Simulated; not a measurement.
**SiH4 ··· CH2O2**

The pair of SiH4 (SMILES [SiH4], atoms 1–5) and CH2O2 (SMILES OC=O, atoms 6–10), both closed shells, in one local arrangement (a lower one may exist), relaxed at PBE0-D4/def2-TZVP:

```xyz
10
angstrom
Si 0.0061 -0.2211 -1.8341
H 0.1712 -1.6287 -1.4078
H -1.3923 0.2389 -1.6850
H 0.4351 -0.0736 -3.2498
H 0.9056 0.6514 -1.0224
O 0.7504 0.7879 1.8573
C -0.3123 0.0174 2.0723
O -0.9397 -0.5475 1.2238
H 0.9112 0.8028 0.8980
H -0.5351 -0.0276 3.1476
```

Basis: def2-TZVPPD, with def2-QZVPPD for the basis limit; cores frozen in the correlated methods. B3LYP uses VWN-RPA correlation. Extrapolation: Hartree–Fock as exp(−7.88 √X), correlation as X^−2.97. Interaction energies count from these two fragments, frozen as in the pair, with the counterpoise correction; negative means bound.

(1) What is the interaction energy by CCSD(T) at an estimated basis limit (MP2 extrapolated from triple and quadruple zeta, plus CCSD(T) − MP2 in triple zeta)? (An estimate is asked for; the value comes from the calculation.)

(2) Which atoms make the shortest contact between the fragments?

T1 diagnostic: at most 0.017.

Results:

(1) Computed: -2.60 kcal/mol. Hartree–Fock alone gives -0.11 kcal/mol at the basis limit. It counts from the two fragments frozen as in the pair.

The same quantity by other methods in triple zeta, and each one's difference from that estimate:
```json
{"method": "PBE-D4", "E_int (kcal/mol)": "-2.90", "difference": "-0.30"}
{"method": "revPBE-D4", "E_int (kcal/mol)": "-2.29", "difference": "0.31"}
{"method": "BLYP-D4", "E_int (kcal/mol)": "-2.50", "difference": "0.10"}
{"method": "r2SCAN-D4", "E_int (kcal/mol)": "-2.73", "difference": "-0.13"}
{"method": "B97M-V", "E_int (kcal/mol)": "-2.97", "difference": "-0.37"}
{"method": "PBE0-D4", "E_int (kcal/mol)": "-2.76", "difference": "-0.16"}
{"method": "B3LYP-D4", "E_int (kcal/mol)": "-2.68", "difference": "-0.08"}
{"method": "HSE06-D4", "E_int (kcal/mol)": "-2.73", "difference": "-0.13"}
{"method": "wB97X-V", "E_int (kcal/mol)": "-2.60", "difference": "0.00"}
{"method": "wB97M-V", "E_int (kcal/mol)": "-2.71", "difference": "-0.11"}
{"method": "B2PLYP", "E_int (kcal/mol)": "-1.51", "difference": "1.09"}
{"method": "HF", "E_int (kcal/mol)": "-0.09", "difference": "2.51"}
{"method": "MP2", "E_int (kcal/mol)": "-2.23", "difference": "0.38"}
{"method": "CCSD", "E_int (kcal/mol)": "-1.88", "difference": "0.72"}
{"method": "CCSD(T)", "E_int (kcal/mol)": "-2.26", "difference": "0.34"}
```
Differences are method less estimate.

(2) H5 and H9, 1.93 Å apart.

Basis-set superposition shift (counterpoise-corrected less uncorrected): CCSD(T) 0.47; MP2 0.47; HF 0.05; PBE0-D4 0.05; wB97M-V 0.06 kcal/mol.

For scale, one of the runs: CCSD(T)/def2-TZVPPD, 267 basis functions, launched by `dft run in.yaml --threads 4 --pin off --events-out ev --progress --plain --max-ram 9574MiB`. The run took 2.3 min on 4 CPU threads of an Arm Neoverse V1 (shared host), with 6.7 GiB of host memory at its peak.
